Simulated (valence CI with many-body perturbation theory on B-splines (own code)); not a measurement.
**Energy levels of Ts³⁵⁺**

Level of theory: valence CI with perturbative core correlation (CI+MBPT): four valence electrons over a frozen Dirac-Fock core [Xe] 4f14 5d10, a basis of 8 s, 8 p, 9 d, 9 f, 6 g, 3 h, 2 i functions for each j, with the one-electron correlation potential Σ1, the two-electron term Σ2, the three-electron term Σ3, Breit, model QED; selected CI, second order for the rest, scaled by the run's own slope (own B-spline code, finite nucleus).

The last digits are not significant, and no measured levels were compared; by estimate large intervals hold to a few tenths of a per cent, small ones and those within an open d or f shell to about a per cent. Core correlation moves these levels by up to 15000 cm⁻¹, and in measured spectra 5 to 20 % of such shifts remained as error; rates that hang on mixing are uncertain with them. The start configuration was taken from a lighter ion of the sequence.

Levels 1 to 45 of 65, with energies above the lowest level, (5f5/2^4) J=4. "Leading %" is the weight of the configuration and term that name the level; weights of strongly mixed levels are sums over their largest components and can fall short. In the jj column 3d3/2^4 stands for four electrons in 3d with j = 3/2. Lifetimes count E1, E2, E3, M1 and M2 decay at the calculated energies, and are blank where another channel may lead or the interval is too uncertain; long ones can be off by a factor of two.

```
No.  Configuration  Term  J  E (cm⁻¹)  Leading %               Leading jj  Lifetime
  1            5f⁴    ³H  4       0.0         39           5f5/2^4 (95 %)          
  2            5f⁴    ³F  2     21994         38           5f5/2^4 (98 %)     112 s
  3            5f⁴    ³P  0     71262         59           5f5/2^4 (97 %)    453 ms
  4            5f⁴    ⁵I  5     79703         68     5f5/2^3 5f7/2 (96 %)   54.8 μs
  5            5f⁴    ⁵I  4     92826         35     5f5/2^3 5f7/2 (94 %)   69.8 μs
  6            5f⁴    ⁵F  1     97072         59     5f5/2^3 5f7/2 (98 %)    120 μs
  7            5f⁴    ³K  6    101700         42     5f5/2^3 5f7/2 (93 %)   4.58 ms
  8            5f⁴    ³G  3    104690         45     5f5/2^3 5f7/2 (98 %)    171 μs
  9            5f⁴    ⁵G  2    105570         40     5f5/2^3 5f7/2 (98 %)    126 μs
 10            5f⁴    ³L  7    105870         38     5f5/2^3 5f7/2 (96 %)    982 ms
 11            5f⁴    ⁵G  3    108190         37     5f5/2^3 5f7/2 (99 %)   53.9 μs
 12            5f⁴    ³M  8    108800         34     5f5/2^3 5f7/2 (98 %)    5.17 s
 13            5f⁴    ³P  2    115370         30     5f5/2^3 5f7/2 (96 %)    339 μs
 14            5f⁴    ³I  5    124560         24     5f5/2^3 5f7/2 (96 %)    590 μs
 15            5f⁴    ³F  4    136740         28     5f5/2^3 5f7/2 (95 %)    948 μs
 16            5f⁴    ⁵D  1    145920         60     5f5/2^3 5f7/2 (97 %)   85.2 μs
 17            5f⁴    ⁵G  4    157080         22     5f5/2^3 5f7/2 (85 %)    422 μs
 18            5f⁴    ³H  6    160520         30     5f5/2^3 5f7/2 (93 %)   2.23 ms
 19          5f³6s   ⁵I°  4    160560         63        5f5/2^3 6s (96 %)   24.8 μs
 20            5f⁴    ³G  5    169510         26     5f5/2^3 5f7/2 (81 %)    617 μs
 21            5f⁴    ³F  3    169710         26     5f5/2^3 5f7/2 (86 %)    909 μs
 22            5f⁴    ⁵D  2    169870         37     5f5/2^3 5f7/2 (82 %)    438 μs
 23            5f⁴    ⁵I  6    173240         59   5f5/2^2 5f7/2^2 (94 %)   29.2 μs
 24          5f³6s   ⁵I°  5    174430         29        5f5/2^3 6s (96 %)   85.4 μs
 25            5f⁴    ⁵I  7    185450         48   5f5/2^2 5f7/2^2 (93 %)   55.6 μs
 26            5f⁴    ³M  8    191450         39   5f5/2^2 5f7/2^2 (96 %)   62.9 μs
 27            5f⁴    ³H  4    191940         26   5f5/2^2 5f7/2^2 (96 %)   28.4 μs
 28            5f⁴    ³G  5    193750         18   5f5/2^2 5f7/2^2 (93 %)   38.4 μs
 29          5f³6s   ³D°  1    193800         45        5f5/2^3 6s (96 %)   1.04 μs
 30            5f⁴    ⁵F  2    195270         58   5f5/2^2 5f7/2^2 (97 %)   34.6 μs
 31            5f⁴    ³G  3    197180         44   5f5/2^2 5f7/2^2 (98 %)   38.3 μs
 32          5f³6s   ³D°  2    199500         30        5f5/2^3 6s (96 %)   1.30 μs
 33            5f⁴    ³P  1    201740         62   5f5/2^2 5f7/2^2 (98 %)   53.2 μs
 34            5f⁴    ⁵S  2    203110         41   5f5/2^2 5f7/2^2 (93 %)   43.6 μs
 35            5f⁴    ³M  9    206960         73  5f5/2^2 5f7/2^2 (100 %)   82.0 μs
 36            5f⁴    ³F  4    207740         42   5f5/2^2 5f7/2^2 (96 %)   54.7 μs
 37            5f⁴    ³L  8    209030         60   5f5/2^2 5f7/2^2 (98 %)    162 μs
 38            5f⁴    ³P  0    211170         89   5f5/2^2 5f7/2^2 (99 %)    137 μs
 39            5f⁴    ³F  2    212340         38   5f5/2^2 5f7/2^2 (97 %)   38.2 μs
 40            5f⁴    ³H  5    212390         39   5f5/2^2 5f7/2^2 (94 %)   76.2 μs
 41          5f³6s   ⁵G°  2    212660         48        5f5/2^3 6s (95 %)   13.9 μs
 42            5f⁴    ³I  6    213650         46   5f5/2^2 5f7/2^2 (97 %)   94.6 μs
 43            5f⁴    ⁵G  4    215390         30   5f5/2^2 5f7/2^2 (86 %)   41.0 μs
 44            5f⁴    ³D  3    216980         36   5f5/2^2 5f7/2^2 (92 %)   84.7 μs
 45            5f⁴    ³I  7    219560         37   5f5/2^2 5f7/2^2 (97 %)    123 μs
```

Where two levels of one J and parity lie close, their mixing, g and order are uncertain.

The ionisation energy to 5f³ ⁴I°9/2 of the next ion comes out as 1084.4 eV. All 65 levels together are meant to be complete up to 266420 cm⁻¹.

Time and hardware: the run behind this took 5.6 min (wall time) on one thread of Intel Xeon at 2.3 GHz. The host was shared with other jobs.
